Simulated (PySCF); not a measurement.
Structure problem from calculated spectra and properties.

Formula: C2H9BTe.

- UV, first state: lowest singlet excitation: 5.05 eV (245 nm, f = 0.010) [TDDFT wB97X-D/def2-SVPD]
- Triplet: lowest triplet excitation (Tamm–Dancoff): 4.59 eV [TDA wB97X-D/def2-SVPD]
- Polarisability: 86.5 au [wB97X-D/def2-SVPD]
- UV, strongest line: among the 10 lowest singlet transitions: S3 at 6.58 eV (188 nm, f = 0.146) [TDDFT wB97X-D/def2-SVPD]
- NMR, other nuclei: isotropic shieldings of nuclei other than C and H, by class: 130 (1 B) ppm [GIAO KT2/pcSseg-1 (def2-TZVP on Te)]
- Rotational structure: rotational constants A, B, C: 3.931, 3.689, 2.894 GHz [PBE0-D3(BJ)/def2-SVP]
- Dipole: 4.51 D [wB97X-D/def2-SVPD]
- Valence photoelectron: vertical ionisation energy: 9.16 eV [ΔSCF wB97X-D/def2-SVPD]
- 1H NMR: chemical shifts (computed TMS as zero) by class: 1.84 (3 H), 1.52 (6 H) ppm [GIAO KT2/pcSseg-1 (def2-TZVP on Te)]
- 13C NMR: chemical shifts (computed TMS as zero) by class: 15.1 (2 C) ppm [GIAO KT2/pcSseg-1 (def2-TZVP on Te)]

The electronic properties come from PySCF, for the isolated species, density fitting. Levels stand in brackets. Isolated species at its PBE0-D3(BJ)/def2-SVP geometry, gas phase. Atoms past krypton carry effective core potentials; spin–orbit coupling is left out. Each NMR value is the plain mean over a class of atoms that symmetry, rotation or inversion makes alike.

Task: Give a SMILES that accounts for the data.

Result: 2 carbons fall into 1 class: carbon bonded to Te and 3 H (15.1 ppm, 2 C). Hydrogen classes from least to most shielded: 3 H on a boron bonded to Te and 3 H (1.84 ppm), 6 H on 2 like atoms (carbon bonded to Te and 3 H) (1.52 ppm). The other shieldings belong to: 130 ppm, boron bonded to Te and 3 H. The optimised geometry has point group Cs and is an asymmetric top. Structure: B(TeMe2)H3 (`[H]B([H])([H])<-[Te](C)C`). The assignments are read from this structure; whether some other isomer fits the data as well wasn't checked. NMR values of atoms bound to Te lack the spin–orbit term that these neighbours bring.

Wall time of the runs with 13 atoms in the input: KT2/pcSseg-1 Te:def2-TZVP NMR shielding, 17 s; PBE0-D3(BJ)/def2-SVP geometry optimisation, 45 s; TDDFT wB97X-D/def2-SVPD, 78 s. They ran on one thread (processor not recorded). Each time covers all that its run computed.
